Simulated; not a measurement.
All-electron atom: Th36+ in [Kr] 4d10 4f8 (the NIST ground configuration). Method: scalar-relativistic Kohn-Sham, LB94 model potential, spin-polarised, spherical densities, finite nucleus; open shells are filled with parallel spins first (spin-orbit coupling, left out, can overturn this in heavy ions); Fermi nuclear charge, rms radius 5.7848 fm; computed with a radial shooting solver on a logarithmic mesh with Libxc functionals.

Radial electron density D(r) = 4 pi r^2 rho(r):

r (bohr),D(r) (e/bohr),spin D(r)
0.0008982,17.03,-0.0000689
0.001151,23.67,-0.0000949
0.001463,32.15,-0.000127
0.00186,42.96,-0.000167
0.002365,56.27,-0.000215
0.00303,72.41,-0.000269
0.003852,89.48,-0.000320
0.004897,106.2,-0.000363
0.006225,120.1,-0.000390
0.007914,128.1,-0.000401
0.01014,128.1,-0.000418
0.01289,121.5,-0.000502
0.01639,114.4,-0.000734
0.02083,116.4,-0.00111
0.0267,134.6,-0.00109
0.03394,160.9,0.00180
0.04315,175.4,0.0169
0.05485,163.7,0.0782
0.06973,141.8,0.298
0.08936,143.8,1.03
0.1136,163.6,2.90
0.1444,151.6,6.84
0.1836,106.7,12.9
0.2352,89.70,19.0
0.2991,100.8,20.2
0.3802,80.85,15.0
0.4833,36.12,7.12
0.6144,8.186,1.95
0.7873,0.7680,0.241
1.001,0.02961,0.0124

D(r) has 4 maxima, at r = 0.00899, 0.0438, 0.121, 0.304 bohr, and minima at 0.0179, 0.0780, 0.224 bohr, inside which lie 1.85, 10.97, 30.17 electrons.

The run behind this took 0.22 s (wall time) on one thread (processor not recorded).
